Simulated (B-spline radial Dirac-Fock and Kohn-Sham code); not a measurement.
## Auger decay of the M4 hole in Ac⁷⁺

System: Ac⁷⁺, [Xe] 4f14 5d10 6s2 6p2.

The run's input, task.json:

```json
{"items": [{
  "Z": 89,
  "q": 7,
  "cfg": [[1, 0, 2], [2, 0, 2], [2, 1, 6], [3, 0, 2], [3, 1, 6], [3, 2, 10], [4, 0, 2], [4, 1, 6], [4, 2, 10], [4, 3, 14], [5, 0, 2], [5, 1, 6], [5, 2, 10], [6, 0, 2], [6, 1, 2]],
  "A": 227,
  "rrms": 5.6697,
  "do": ["binding", "quiet", "decay"],
  "holes": ["K", "L1", "L2", "L3", "M1", "M2", "M3", "M4", "M5", "N1", "N2", "N3", "N4", "N5", "N6", "N7"]
}]}
```

Launch: `python xray_run.py task.json out`

Calculated with an atomic code on a B-spline grid, using a relativistic independent-particle model: LDA orbitals of the hole state, radiative multipoles to third order, Auger rates from the Coulomb interaction with a continuum orbital, Dirac-Fock energies. Kinetic energies are configuration averages from the vacuum level; the two-hole energies are estimated from single-hole states.

```
transition  kinetic energy (eV)  width (meV)  share (%)
   M4-N1N4               1282.7         99.6        3.3
   M4-N2N4               1441.7         89.7        2.9
   M4-N3N4               1629.6          174        5.7
   M4-N4N4               1878.6          162        5.3
   M4-N4N5               1913.7          319       10.4
   M4-N4N6               2245.2          197        6.5
   M4-N4N7               2250.6          233        7.6
   M4-N5N6               2277.9          231        7.5
   M4-N6N6               2606.7          227        7.4
   M4-N6N7               2614.4          652       21.3
```

The listed channels hold 78 % of the non-radiative rate. Summed by principal shells, of 3.06 eV in all: MNN 85.2 %, MNO 13.4 %, MOO 0.7 %, MNP 0.5 %, MMP 0.2 %.
